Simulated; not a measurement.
Saddle point of C2H11NSSi, singlet (C₂H₉NSi (CN(C)[SiH3]) + H₂S → SiH₄S ([SiH3][SH]) + C₂H₇N (CNC); bonds formed: Si1–S9, N2–H8; bonds broken: Si1–N2, H8–S9), PBE0-D4/def2-TZVP structure:

```xyz
16
angstrom
Si -1.2933 0.8641 -0.2167
N 0.1652 -0.2060 0.1322
C 0.1815 -0.7422 1.4950
C 0.4112 -1.2168 -0.8975
H -1.2870 1.3448 -1.6081
H -1.5284 1.8177 0.8796
H -2.3635 -0.1856 -0.1226
H 0.9080 0.6529 0.0421
S 1.2689 2.4294 -0.2180
H 0.1501 0.0875 2.2026
H -0.6755 -1.3977 1.6671
H 1.1033 -1.3047 1.6548
H -0.4140 -1.9304 -0.9488
H 0.5200 -0.7215 -1.8634
H 1.3356 -1.7514 -0.6715
H 1.5182 2.2600 -1.5268
```

Energies are electronic, without zero-point energy. Barriers and step energies count from the start structure reached by relaxing down the imaginary mode; all methods use the PBE0-D4 structures, on which another method's saddle can fall below an end. Program: an electronic-structure code. Basis: def2-TZVPP, with def2-QZVPP for the basis limit. Cores are frozen in the correlated methods. B3LYP uses VWN-RPA correlation. Extrapolation: Hartree–Fock as exp(−7.88 √X), correlation as X^−2.97.

```csv
method,barrier (kcal/mol),step energy (kcal/mol)
SPW92,?,-7.24
PBE-D4,11.24,-6.64
BLYP-D4,14.17,-3.93
r2SCAN-D4,12.60,-6.11
B97M-V,16.98,-6.16
PBE0-D4,12.70,-6.80
B3LYP-D4,15.24,-4.23
r2SCAN0-D4,13.54,-6.38
BHLYP-D4,17.01,-4.59
CAM-B3LYP-D4,16.41,-3.70
wB97X-V,15.96,-5.63
wB97M-V,?,-6.18
B2PLYP,16.29,-3.92
PBE-QIDH,14.09,-6.25
RPA on PBE,?,-3.85
HF,23.52,-2.59
MP2,14.62,-4.76
CCSD,17.67,-4.34
CCSD(T),16.18,-4.71
```

Fill in the withheld barriers. (Judge from chemistry; the value comes from the calculation.)

Computed: SPW92 6.99; wB97M-V 15.07; RPA on PBE 17.41 kcal/mol. Each is the energy of the saddle less that of the start structure, by the same method.

For comparison, the barrier by CCSD(T) at an estimated basis limit (MP2 extrapolated from triple and quadruple zeta, plus CCSD(T) − MP2 in triple zeta) is 14.48 kcal/mol.

No T1 diagnostic of these runs exceeds 0.011.

Labels in which every atom is bracketed show which atoms are joined, not bond orders.

For scale, one of the runs: CCSD(T)/def2-TZVPP, 331 basis functions, launched by `dft run in.yaml --threads 8 --pin off --events-out ev --progress --plain --max-ram 19148MiB`. Time: 6.9 min of wall clock on 8 CPU threads of an Intel Xeon; the host was shared. Peak host memory: 14 GiB.
